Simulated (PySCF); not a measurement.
## GaH2BrO2

GaH2BrO2 is a small molecule, neutral, singlet. The structure, one conformer, was relaxed in the gas phase by PBE0-D3(BJ)/def2-SVP. No frequency run checks that it is a minimum.

SMILES: [OH][Ga]([OH])[Br]

```xyz
6

O    -0.747   -1.207   -0.059
Ga    0.340    0.193   -0.071
O    -0.337    1.807    0.173
Br    2.573   -0.040   -0.394
H    -0.303   -2.049   -0.203
H    -1.293    1.789    0.299
```
(Å; atoms numbered from 1)

Shieldings: GIAO PBE0/pcSseg-2. Shifts are against computed references at the same level: H TMS (σ 31.24 ppm). Core levels by delta-SCF with SCAN, pcX-2 on the ionised atom and pcseg-1 elsewhere, spin-free X2C; from the vacuum level, for chosen atoms.

Q: Give the shieldings and core levels atom by atom.

A: 
```json
{"atoms": "O1", "bonded to": "1 Ga + 1 H", "σ (ppm)": "252.3", "δ (ppm)": "-", "core level (eV)": "1s 538.39"}
{"atoms": "Ga2", "bonded to": "1 Br + 2 O", "σ (ppm)": "1430.2", "δ (ppm)": "-", "core level (eV)": "-"}
{"atoms": "O3", "bonded to": "1 Ga + 1 H", "σ (ppm)": "277.6", "δ (ppm)": "-", "core level (eV)": "1s 538.46"}
{"atoms": "Br4", "bonded to": "1 Ga", "σ (ppm)": "2725.5", "δ (ppm)": "-", "core level (eV)": "-"}
{"atoms": "H5", "bonded to": "1 O", "σ (ppm)": "29.12", "δ (ppm)": "2.13", "core level (eV)": "-"}
{"atoms": "H6", "bonded to": "1 O", "σ (ppm)": "29.35", "δ (ppm)": "1.89", "core level (eV)": "-"}
```

Values are those of this one static structure; atoms that internal rotation interchanges would show their mean in an NMR spectrum.

Q: By CAM-B3LYP/def2-SVPD (TDDFT singlets, Tamm-Dancoff triplets, ionisation by delta-SCF), where does absorption start, and what does vertical ionisation take?

A: The lowest singlet lies at 6.06 eV (f 0.038), the strongest of the first 6 at 7.36 eV (f 0.111), the lowest triplet at 5.64 eV; vertical ionisation takes 11.35 eV.

Shieldings and excitations lack spin-orbit coupling, which matters at and next to atoms heavier than Zn.

Run times: 3 timed runs behind this (inputs of 6 atoms) needed 6.5 to 76 s of wall time each, on one thread of Arm Neoverse V1. Among them: PBE0/pcSseg-2 NMR shielding, 25 s; TDDFT CAM-B3LYP/def2-SVPD, 76 s. The times give a sense of scale, and aren't a controlled comparison. The hosts were shared with other jobs.
